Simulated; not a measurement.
Reaction (formal hydrolysis of a C–C bond): `CCCCCCCCCCCC` + H₂O → `CCCCCO` + `CCCCCCC`

Gas-phase electronic energies from the program, PBE0-D4/def2-TZVP geometries. CCSD(T)/CBS adds triple-zeta CCSD(T) − MP2 to the extrapolated MP2 energy (def2 sets, frozen cores). This one scheme is used for every species. Each species was taken in one conformer, which may not be the lowest.

`CCCCCCCCCCCC`:

```xyz
38

C     1.992    0.635    3.771
C     1.713   -0.283    2.593
C     1.900    0.400    1.249
C     1.579   -0.494    0.064
C     1.818    0.182   -1.276
C     1.475   -0.677   -2.486
C     0.016   -1.106   -2.627
C    -0.987    0.038   -2.792
C    -1.581    0.602   -1.504
C    -2.521   -0.358   -0.789
C    -3.160    0.220    0.468
C    -2.177    0.478    1.598
H     3.018    1.014    3.740
H     1.322    1.499    3.762
H     1.857    0.120    4.725
H     2.367   -1.161    2.645
H     0.688   -0.666    2.662
H     1.267    1.296    1.207
H     2.934    0.760    1.166
H     0.535   -0.820    0.140
H     2.183   -1.408    0.120
H     2.875    0.467   -1.341
H     1.259    1.124   -1.317
H     1.761   -0.133   -3.394
H     2.100   -1.577   -2.465
H    -0.046   -1.756   -3.506
H    -0.272   -1.739   -1.781
H    -0.507    0.848   -3.353
H    -1.819   -0.305   -3.418
H    -0.783    0.913   -0.825
H    -2.141    1.514   -1.746
H    -1.987   -1.279   -0.523
H    -3.310   -0.659   -1.488
H    -3.934   -0.469    0.820
H    -3.678    1.152    0.212
H    -2.686    0.851    2.490
H    -1.653   -0.441    1.877
H    -1.420    1.217    1.322
```

H₂O:

Cartesian coordinates in Å:
```
O 0.192 -0.306 -0.145
H 0.561 0.532 0.142
H -0.753 -0.226 0.003
```

`CCCCCO`:

Z-matrix (Å, degrees):
```
C
C 1 1.520
H 1 1.094 2 110.9
H 1 1.093 2 111.9 3 120.1
H 1 1.092 2 111.3 3 -119.8
C 2 1.523 1 114.1 3 -56.9
H 2 1.097 1 109.5 3 -179.6
H 2 1.095 1 109.1 3 64.9
C 6 1.521 2 114.2 1 -64.1
H 6 1.094 2 109.5 1 174.1
H 6 1.098 2 109.3 1 58.2
C 9 1.517 6 113.2 2 -174.0
H 9 1.099 6 109.6 2 -52.1
H 9 1.096 6 110.7 2 64.4
O 12 1.414 9 113.4 6 61.2
H 12 1.099 9 109.9 6 -174.4
H 12 1.094 9 110.0 6 -56.6
H 15 0.961 12 108.1 9 62.3
```

`CCCCCCC`:

```xyz
23

C     0.720    1.820   -2.664
C    -0.560    1.019   -2.489
C    -0.441   -0.137   -1.505
C    -0.175    0.284   -0.068
C    -0.132   -0.888    0.898
C     0.131   -0.478    2.337
C     0.171   -1.657    3.294
H     1.023    2.311   -1.736
H     0.600    2.599   -3.421
H     1.545    1.175   -2.980
H    -1.368    1.686   -2.164
H    -0.870    0.624   -3.463
H    -1.365   -0.726   -1.533
H     0.358   -0.813   -1.837
H     0.773    0.831   -0.007
H    -0.953    0.989    0.251
H     0.643   -1.596    0.576
H    -1.080   -1.438    0.845
H    -0.643    0.229    2.657
H     1.079    0.070    2.388
H     0.959   -2.363    3.015
H    -0.777   -2.203    3.285
H     0.360   -1.338    4.321
```

| species | CCSD(T)/CBS(def2) energy (Eh) |
| --- | --- |
| `CCCCCCCCCCCC` | -472.32608 |
| H₂O | -76.37941 |
| `CCCCCO` | -272.66459 |
| `CCCCCCC` | -276.02392 |

Problem. Work out ΔE.

Solution. ΔE = (-272.66459) + (-276.02392) − (-472.32608) − (-76.37941) = 0.01698 Eh = +0.46 eV.

Largest T1 diagnostic among the species: 0.009.

From BLYP to BHLYP (50 % exact exchange), in def2-TZVPP and without D4, ΔE moves by +0.12 eV. Leaving LDA and LC-ωPBE aside and taking each functional with its dispersion term where it has one, the values, not all of them listed here, spread over 0.16 eV, from B2PLYP to ωB97M-V. LDA lies +0.21 eV from PBE without D4.

Wall-clock times of runs on species here (3 to 38 atoms): PBE0-D4/def2-TZVP vibrational analysis, 0.8 s on 2 threads; PBE0-D4/def2-TZVPP single point (4 runs), 0.2 to 5.5 s each on 2 to 11 threads, plus one NVIDIA H100 GPU for 3 of the runs; LC-wPBE/def2-TZVPP single point (2 runs), 4.1 to 4.6 s each on one NVIDIA H100 GPU, with 2 to 11 threads; wB97M-V/def2-TZVPP single point (4 runs), 0.55 to 8.5 s each on 2 to 11 threads, plus one NVIDIA H100 GPU for 3 of the runs; CCSD(T)/def2-TZVPP single point (4 runs), 0.3 s to 6.1 min each on 2 to 11 threads, plus one NVIDIA H100 GPU for 3 of the runs; PBE0-D4/def2-TZVP relaxation (4 runs), 0.8 to 35 s each on 2 to 11 threads, plus one NVIDIA H100 GPU for 3 of the runs. The processor was AMD EPYC 7R13 (where recorded). Some hosts and some GPUs were shared, so the times are rough. The program was a development build.
